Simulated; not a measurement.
Ho(fmdH)3 (C3H9HoN6), relaxed as a quintet with UKS PBE0-D4/def2-SVP, starting from the GFN2-xTB geometry. Force threshold 0.03 eV/Å.

In the def2 sets Ho takes a core potential; there is no spin–orbit coupling. With an open 4f shell the SCF may have ended on a state above the lowest.

Start:

```xyz
19

Ho    0.0026   -0.0147   -0.0080
N     1.5687   -0.5855   -1.7232
C     2.5359   -0.7374   -0.8457
N     2.2895   -0.5538    0.4324
H     1.8757   -0.7596   -2.6774
H     3.5480   -1.0178   -1.1786
H     3.1112   -0.7026    1.0135
N    -1.9713   -1.0948   -0.8186
C    -2.0212   -1.8824    0.2329
N    -1.0943   -1.7891    1.1606
H    -2.7412   -1.2570   -1.4637
H    -2.8344   -2.6192    0.3368
H    -1.2357   -2.4484    1.9227
N    -0.4857    2.2364   -0.6415
C    -0.5157    2.6256    0.6142
N    -0.3003    1.7521    1.5729
H    -0.6620    2.9998   -1.2907
H    -0.7212    3.6796    0.8615
H    -0.3485    2.1686    2.5000
```

| step | energy (eV) | largest force component (eV/Å) | SCF passes |
| --- | --- | --- | --- |
| 1 | -37983.6874 | 0.283 | 237 |
| 2 | -37983.7512 | 0.334 | 130 |
| 3 | -37983.7934 | 0.137 | 119 |
| 4 | -37983.7951 | 0.313 | 111 |
| 5 | -37983.8093 | 0.268 | 160 |
| 6 | -37983.8179 | 0.027 | 94 |
| 7 | -37983.8196 | 0.049 | 87 |
| 8 | -37983.8201 | 0.032 | 107 |
| 9 | -37983.8202 | 0.002 | 78 |

Force components are those of the run's own axes.

End:

```xyz
19

Ho   -0.015    0.006   -0.060
N     1.499   -0.762   -1.686
C     2.507   -0.741   -0.833
N     2.269   -0.324    0.396
H     1.730   -1.091   -2.614
H     3.522   -1.065   -1.141
H     3.069   -0.334    1.015
N    -2.051   -0.964   -0.724
C    -1.988   -1.875    0.230
N    -0.928   -1.876    1.016
H    -2.883   -1.002   -1.297
H    -2.803   -2.616    0.367
H    -0.929   -2.585    1.738
N    -0.300    2.267   -0.637
C    -0.515    2.615    0.619
N    -0.512    1.664    1.533
H    -0.309    3.030   -1.300
H    -0.690    3.675    0.896
H    -0.672    1.979    2.481
```

By distances, no bond broke or formed. The bond that changes most is Ho1–N2, from 2.39 to 2.35 Å (atoms count from 1).

The force fell under the threshold at step 6, but the optimiser went on and released 0.002 eV more. No frequencies were taken in this run, so the end may be a saddle point.

Hardware: 4 threads of Arm Neoverse V2 on a shared host. Wall time 7.7 min, peak host memory 1.9 GiB.
